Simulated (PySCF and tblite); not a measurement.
Results of a calculation; reference values are marked as such.
C₇H₆O, numbered as in [CH2:1]=[C:2]1[CH:3]=[CH:4][C:5]([CH:6]=[O:7])=[CH:8]1.

Conformers came from 60 starts (ETKDG and KDG, MMFF94s, GFN2-xTB); geometries are GFN2-xTB. Energies: B3LYP-D3(BJ)/def2-SVP (IEF-PCM, chloroform), with GFN2-xTB thermal terms (modes under about 100 cm⁻¹ blended into free rotors). Symmetry numbers and mirror images are counted. Conformers within 2.5 kcal/mol (GFN2-xTB free energy) were kept, 6 at most. GIAO shieldings: B97-2/pcSseg-1 (IEF-PCM, chloroform). Shifts are against TMS (¹H), TMS (¹³C) at the same level. Codes: tblite and PySCF.

Torsions listed: C4–C5–C6–O7. The 5-ring runs over atoms 2–3–4–5–8.

| conformer | shape | symmetry | E(GFN2) kcal/mol | E(DFT) kcal/mol |
| --- | --- | --- | --- | --- |
| 1 | 5-ring flat; 0° | Cs | 0.03 | 0.00 |
| 2 | 5-ring flat; 180° | Cs | 0.00 | 1.69 |

Question: How much do the weights at 298.15 K and the averaged shift of C8 depend on how the conformers are weighted?

Answer: 
| weighting | 1 (%) | 2 (%) | δ (ppm) | rms dipole (D) |
| --- | --- | --- | --- | --- |
| DFT energy with thermal terms, symmetry and mirror images (full scheme) | 94 | 6 | 144.1 | 5.28 |
| DFT energy with symmetry and mirror images | 95 | 5 | 144.2 | 5.29 |
| bare DFT energy | 95 | 5 | 144.2 | 5.29 |
| GFN2-xTB energy with symmetry and mirror images | 49 | 51 | 140.3 | 4.91 |
| GFN2-xTB free energy | 44 | 56 | 139.9 | 4.88 |
| leading conformer alone | 100 | 0 | 144.6 | 5.33 |
| equal weights | 50 | 50 | 140.4 | 4.92 |
| full scheme, search stopped after three starts | 0 | 100 | 136.1 | 4.49 |

The largest departure from the full scheme, 8.0 ppm, comes with: full scheme, search stopped after three starts.

Cost: the run behind this (14 atoms in its input) needed 55 s (wall time) on one thread of Arm Neoverse V1. The host was shared with other jobs.
